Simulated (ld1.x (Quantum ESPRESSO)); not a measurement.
**Transferability test, TM potential for radium**

| Item | Value |
| --- | --- |
| Element | Ra (Z = 88) |
| Generator | ld1.x (Quantum ESPRESSO) 7.5 |
| Type | norm-conserving Troullier–Martins (Kleinman–Bylander form) |
| Functional | LDA (PZ) |
| Relativity | scalar-relativistic |
| Frozen core | [Xe] 4f14 5d10 |
| Valence charge | 10 |
| Reference configuration | 6s2 6p6 6d0 7s2 7p0 |
| Partial waves | 6s (bound): rc 2.90 bohr; 6d (bound, empty): rc 1.30 bohr; 6p (bound): rc 2.50 bohr |
| Local potential | the p channel |
| Core correction | a·sin(br)/r model core inside 0.90 bohr |

Occupied shells without a wave of their own: 7s. They enter only through the test configuration that unscreens the potential, and ld1.x also counts them in the model core charge.

Energies are relative to the spin-unpolarised reference configuration 6s2 6p6 6d0 7s2 7p0; without spin polarisation the order of configurations can differ from experiment. Spin-polarised rows fill each open shell by Hund’s rule, majority spin first. Not all tests gave a result: 4 of 9 tests not solved or not reliable. Left out of the table: 6s2 6p6 6d0 7s1 7p1 (solver errors, printed error -2.5 eV); 6s2 6p6 6d1 7s1 7p0 (solver errors, printed error -8.9 eV); 6s2 6p6 6d0 7s0 7p2 (solver errors, printed error -9.4 eV); 6s2 6p6 6d0.5 7s1.5 7p0 (pseudo-atom not self-consistent, printed error +30.7 eV).

ld1.x takes every shell without a wave as core, so the model core holds the 7s electrons as well and exchange and correlation see them twice. This cancels in the reference configuration, but the file is broken for other ones, and its errors say nothing about a proper core correction.

| valence configuration | charge | ΔE all-electron (eV) | error AE − PS (meV) |
| --- | --- | --- | --- |
| 6s2 6p6 6d0 7s1 7p0 | +1 | 5.646 | -917 |
| 6s2 6p6 6d0 7s0 7p0 | +2 | 16.002 | -2744 |
| 6s2 6p6 6d0 7s1.5 7p0 | +0.5 | 2.255 | -369 |
| 6s2 6p6 6d0 7s1 7p0 (spin-polarised) | +1 | 5.509 | -969 |
| 6s2 6p6 6d0 7s1.5 7p0 (spin-polarised) | +0.5 | 2.228 | -377 |

Levels in the configuration 6s2 6p6 6d0 7s1.5 7p0 (spin-polarised):

```json
{"level": "6s up", "all-electron (eV)": "-37.935", "pseudo (eV)": "-38.261"}
{"level": "6p up", "all-electron (eV)": "-19.437", "pseudo (eV)": "-19.718"}
{"level": "7s up", "all-electron (eV)": "-5.724", "pseudo (eV)": "-6.603"}
{"level": "6s down", "all-electron (eV)": "-37.911", "pseudo (eV)": "-38.230"}
{"level": "6p down", "all-electron (eV)": "-19.387", "pseudo (eV)": "-19.662"}
{"level": "7s down", "all-electron (eV)": "-5.506", "pseudo (eV)": "-6.450"}
```

These tests converged, but a pseudo level misses the all-electron one widely, so the file describes the atom poorly there or has found another state: 6s2 6p6 6d0 7s0 7p0: empty 7s by 2.6 eV.

Note: ghost state, extra bound levels that the all-electron valence spectrum of the same l lacks: d at -3.5 eV. A true bound ghost makes a file unfit for plane-wave use. The potential misses its own reference levels by up to 0.6 eV.

Run time: the calculation behind this needed 4.6 s on one thread (processor not recorded).
